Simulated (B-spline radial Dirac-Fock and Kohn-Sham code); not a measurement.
# Diagram lines of Th⁵²⁺

System: thorium as Th⁵²⁺ in the configuration [Kr] 4d2.

The computed values come from an atomic code on a B-spline grid: Dirac-Fock (average of configuration) total-energy differences with a finite nucleus, the Breit interaction including its frequency dependence, and self-energy and vacuum-polarisation corrections. A line energy is the difference of two single-hole energies; the list is a selection of electric-dipole transitions between resolved j subshells. The model has no electron correlation.

| line | energy (keV) | wavelength (Å) |
| --- | --- | --- |
| Kβ2' (K-N3) | 109.204 | 0.11353 |
| Kβ2'' (K-N2) | 108.939 | 0.11381 |
| Kβ1 (K-M3) | 105.726 | 0.11727 |
| Kβ3 (K-M2) | 104.915 | 0.11818 |
| Kα1 (K-L3) | 93.353 | 0.13281 |
| Kα2 (K-L2) | 89.956 | 0.13783 |
| Lγ3 (L1-N3) | 20.028 | 0.61904 |
| Lγ2 (L1-N2) | 19.764 | 0.62733 |
| Lγ5 (L2-N1) | 18.821 | 0.65875 |
| Lβ3 (L1-M3) | 16.550 | 0.74913 |
| Lβ1 (L2-M4) | 16.304 | 0.76045 |
| Lβ4 (L1-M2) | 15.739 | 0.78775 |
| Lβ6 (L3-N1) | 15.424 | 0.80386 |
| Lη (L2-M1) | 14.615 | 0.84831 |
| Lα1 (L3-M5) | 13.072 | 0.94849 |
| Lα2 (L3-M4) | 12.906 | 0.96064 |
| Lℓ (L3-M1) | 11.218 | 1.1052 |
| M1-N3 | 4.6328 | 2.6762 |
| M1-N2 | 4.3683 | 2.8383 |
| M2-N1 | 3.8622 | 3.2102 |
